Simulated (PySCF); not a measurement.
C2H9BO, neutral, multiplicity 1.

```xyz
13

B      1.5886     0.0774     0.0000
H      2.0032    -0.4273     1.0278
H      2.0032    -0.4273    -1.0278
H      1.5784     1.3036     0.0000
C     -0.6942     0.0688    -1.1938
O     -0.0104    -0.3274     0.0000
C     -0.6942     0.0688     1.1938
H     -0.7259     1.1692    -1.2618
H     -0.1202    -0.3391    -2.0326
H     -1.7110    -0.3510    -1.1768
H     -1.7110    -0.3510     1.1768
H     -0.7259     1.1692     1.2618
H     -0.1202    -0.3391     2.0326
```

Coordinates come from a r2SCAN-D4/def2-SVP optimisation. The structure was generated by enumeration; whether it is a known compound was not checked.

All values below come from PBE0/pcSseg-1 run with PySCF. Non-relativistic, no solvent.

**Question.** Give the absolute GIAO shielding of each atom: isotropic value and principal components (ppm). (The exact figures need the calculation; the answer reports its results.)

**Answer.** 
```tsv
atom	σ(iso)	σ11	σ22	σ33	span
B1	98.1	67.9	76.6	149.7	81.9
H2	28.1	25.3	25.8	33.2	7.9
H3	28.1	25.3	25.8	33.2	7.9
H4	28.3	24.7	26.6	33.5	8.8
C5	115.0	77.3	85.7	181.9	104.5
O6	319.2	280.1	336.1	341.5	61.4
C7	115.0	77.3	85.7	181.9	104.5
H8	28.0	25.3	25.9	32.8	7.5
H9	27.3	23.7	25.5	32.8	9.1
H10	28.2	24.7	25.6	34.2	9.5
H11	28.2	24.7	25.6	34.2	9.5
H12	28.0	25.3	25.9	32.8	7.5
H13	27.3	23.7	25.5	32.8	9.1
```
